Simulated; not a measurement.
Program: an electronic-structure code.

The input (input.yaml):

```yaml
accuracy: low
crystal:
  lattice:
    - [6.98, 0.0, 0.0]
    - [3.49, 4.935605, 0.0]
    - [0.0, 0.0, 19.403408]
  atoms:
    - { symbol: Li, position: [-0.25, 0.5, 0.0515373] }
    - { symbol: Li, position: [0.25, 0.5, 0.0515373] }
    - { symbol: Li, position: [-0.25, 1.0, 0.0515373] }
    - { symbol: Li, position: [0.25, 1.0, 0.0515373] }
    - { symbol: Li, position: [-0.01640276, -0.05855733, 0.16692867] }
    - { symbol: Li, position: [0.56591971, -0.11385384, 0.16992253] }
    - { symbol: Li, position: [0.07749855, 0.39149217, 0.16753441] }
    - { symbol: Li, position: [0.47975559, 0.49192469, 0.17474375] }
    - { symbol: Li, position: [-0.19097734, 0.46135956, 0.27954709] }
    - { symbol: Li, position: [0.2427733, 0.51070033, 0.28626804] }
    - { symbol: Li, position: [-0.25557924, 1.04040439, 0.27825084] }
    - { symbol: Li, position: [0.31481681, 0.98876089, 0.2750848] }
    - { symbol: Li, position: [-0.05269013, 0.06011299, 0.39235384] }
    - { symbol: Li, position: [0.56848965, -0.0420818, 0.38920247] }
    - { symbol: Li, position: [-0.00961607, 0.5470385, 0.38607575] }
    - { symbol: Li, position: [0.44476119, 0.53837184, 0.39884364] }
    - { symbol: C, position: [0.05096419, 0.37713861, 0.60080514] }
    - { symbol: H, position: [-0.07104426, 0.43358548, 0.55429809] }
    - { symbol: H, position: [0.16736337, 0.16176754, 0.6007823] }
    - { symbol: H, position: [0.14893746, 0.45632956, 0.59085368] }
    - { symbol: H, position: [-0.05604221, 0.46385063, 0.64577921] }
basis:
  ecutwfc: 420.0
kpoints:
  mp_grid: { grid: [3, 3, 1] }
hamiltonian:
  xc: pbe
  dispersion: d3bj
scf:
  occupations: { method: fermi_dirac, width: 0.05 }
  lower_state_search: "off"
  max_iter: 69
md:
  timestep: 0.5
  n_steps: 25
  ensemble: nve
  temperature: 450.0
  initial_velocities: maxwell_boltzmann
  seed: 480348
  constraints: [{ sites: [0, 1, 2, 3] }]
  temperature_schedule: [{ n_steps: 10, end_temperature: 100.0 }]
```

Launched with:

```bash
$ dft run input.yaml --threads 1 --pin off --max-ram 3072MiB --backend cpu --events-out ev --progress --plain --runs-dir out
```

Problem. What does the program answer?

Solution. The input was rejected before any iteration.

```
Error: invalid value for `md.temperature_schedule`: only applies to ensemble: nvt_langevin, nvt_nose_hoover or npt_langevin, whose set-point it moves — drop it or switch ensemble
```

Timing: the PBE-D3(BJ) dynamics run behind this (21 atoms in its input) lasted 0.04 s of wall time on one thread of AMD EPYC 9R45 (Zen 5), with a peak memory of 0.12 GiB. The host was shared, so the time is rough. The program was a development build.
